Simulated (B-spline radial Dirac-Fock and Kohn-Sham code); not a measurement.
# How the binding energies of Hs³¹⁺ add up

System: Hs³¹⁺, [Xe] 4f14 5d9 (predicted ground configuration); nuclear rms radius 5.9666 fm (A = 269).

The run's input, task.json:

```json
{"items": [{
  "Z": 108,
  "q": 31,
  "cfg": [[1, 0, 2], [2, 0, 2], [2, 1, 6], [3, 0, 2], [3, 1, 6], [3, 2, 10], [4, 0, 2], [4, 1, 6], [4, 2, 10], [4, 3, 14], [5, 0, 2], [5, 1, 6], [5, 2, 9]],
  "A": 269,
  "rrms": 5.9666,
  "do": ["binding"]
}]}
```

Run with: `python xray_run.py task.json out`

These are calculated numbers from a radial B-spline solver; the model is ΔSCF Dirac-Fock with Breit, self-energy and vacuum polarisation, finite nucleus, configuration average. Correlation energy is missing from these numbers. Energies are counted from the vacuum level. Subshells whose hole state is unreliable or did not converge are left out.

All terms are in eV, carry their sign (relaxation lowers the binding energy) and add up to the binding energy; ⟨r⟩ is the mean radius of the orbital in the initial state.

| subshell | −ε (Koopmans) | relaxation | Breit | self-energy | vacuum polarisation | binding energy | ⟨r⟩ (bohr) |
| --- | --- | --- | --- | --- | --- | --- | --- |
| K | 175387.7 | -108.85 | -858.11 | -684.17 | 223.43 | 173960.0 | 0.011 |
| L1 | 35956.3 | -58.48 | -117.75 | -126.99 | 41.47 | 35694.6 | 0.043 |
| L2 | 34913.6 | -66.03 | -196.03 | -24.22 | 8.99 | 34636.3 | 0.034 |
| L3 | 26076.1 | -55.33 | -88.46 | -11.54 | -1.09 | 25919.7 | 0.047 |
| M1 | 10296.5 | -28.35 | -25.40 | -29.58 | 9.99 | 10223.1 | 0.114 |
| M2 | 9808.7 | -30.47 | -42.05 | -6.47 | 2.42 | 9732.1 | 0.106 |
| M3 | 7671.3 | -24.97 | -17.96 | -3.36 | -0.35 | 7624.6 | 0.128 |
| M4 | 6926.0 | -29.16 | -17.31 | 1.53 | -0.39 | 6880.6 | 0.110 |
| N1 | 3556.7 | -9.31 | -6.81 | -8.42 | 2.87 | 3535.1 | 0.244 |
| N2 | 3323.2 | -9.69 | -11.19 | -1.71 | 0.69 | 3301.3 | 0.240 |
| N3 | 2711.1 | -7.28 | -4.22 | -0.87 | -0.12 | 2698.6 | 0.279 |
| N4 | 2349.1 | -7.84 | -3.68 | 0.47 | -0.13 | 2338.0 | 0.271 |
| N6 | 1771.1 | -8.59 | -0.92 | 0.49 | -0.10 | 1762.0 | 0.261 |
| N7 | 1741.2 | -8.24 | -0.23 | 0.38 | -0.09 | 1733.0 | 0.267 |
| O1 | 1513.3 | -1.66 | -2.12 | -2.59 | 0.89 | 1507.8 | 0.476 |
| O2 | 1405.8 | -1.67 | -3.32 | -0.50 | 0.21 | 1400.5 | 0.482 |
| O3 | 1218.7 | -1.16 | -1.22 | -0.25 | -0.04 | 1216.1 | 0.547 |
| O4,5 | 1035.9 | -1.04 | -0.72 | 0.11 | -0.04 | 1034.2 | 0.583 |

For the deepest level, K (1s), the Breit terms make up -0.493 % of the binding energy, QED -0.265 % and orbital relaxation -0.063 %.

Going to the tabulated ground configuration of the next ion removes an electron from O4,5 (5d), computed at 1034.2 eV. NIST lists 1020 ± 4 eV as the ionisation energy of this species (theoretical), -14.20 eV from the computed value. Where a p, d or f shell is open in either ion the computed value averages over both j values and all terms, while the table refers to the lowest levels; that difference holds spin-orbit splitting (largest in heavy or highly charged ions), term energies where several electrons share open shells, and correlation, and it can reach 10 % or more.
